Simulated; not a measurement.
Reaction (cleavage of the Si–Si bond): `B[SiH](C)[SiH3]` + `BN[SiH3]` → `BN([SiH3])[SiH3]` + `B[SiH2]C`

Isolated molecules relaxed with PBE0-D4/def2-TZVP; ΔE leaves out vibrations. CCSD(T)/CBS adds triple-zeta CCSD(T) − MP2 to the extrapolated MP2 energy (def2 sets, frozen cores). Functionals use def2-TZVPP.

```tsv
level	ΔE (kcal/mol)
BHLYP	-8.4
CCSD/def2-TZVPP	-8.1
```

(1) What does CCSD(T)/CBS give? (Best estimate.)

Largest T1 diagnostic among the species: 0.013.

## Answers

(1) Computed: -7.6 kcal/mol. The listed levels differ from it by -0.8, -0.5 kcal/mol.

In def2-TZVPP, CCSD(T) changes the Hartree–Fock value by +4.2 kcal/mol (the triples alone add +0.6 kcal/mol) and MP2 changes it by +2.6 kcal/mol. From r2SCAN to r2SCAN0 (25 % exact exchange), in def2-TZVPP and without D4, ΔE moves by −1.1 kcal/mol. At CCSD(T), def2-SVP lies +1.1 kcal/mol from the extrapolated value and def2-TZVPP +0.1 kcal/mol.

CCSD(T)/CBS has its own doubt, a few kJ/mol and more with outer-core shells, so smaller differences from it don't rank the levels.

Wall times of runs on species here (9 to 13 atoms): CCSD(T)/def2-SVP single point (4 runs), 0.65 to 4.7 s each; PBE0-D4/def2-TZVP vibrational analysis (4 runs), 32 s to 3.5 min each. They ran on 2 to 4 threads of various Arm Neoverse processors. The hosts were shared, so the times are rough. The program was a development build.
